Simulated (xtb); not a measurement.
Hydroxymethyl radical (CH2OH), doublet, at a GFN2-xTB geometry.

Input for xtb:
```
$ xtb mol.xyz --gfn 0 --uhf 1 --alpb dmf --json

# file mol.xyz
5

C      0.68555475     0.02506030    -0.03326015
O     -0.67125356    -0.12186477    -0.00544343
H     -1.09819889     0.73923507    -0.05875489
H      1.12820553     0.97457786     0.20251259
H      1.22669342    -0.88925661     0.09935069
```

Problem. What does this run give for the partial charges in atom order, total energy?

Solution. 
- partial charges in atom order: C1 -0.18, O2 -0.55, H3 0.38, H4 0.16, H5 0.20
- total energy: -6.974286 Ha
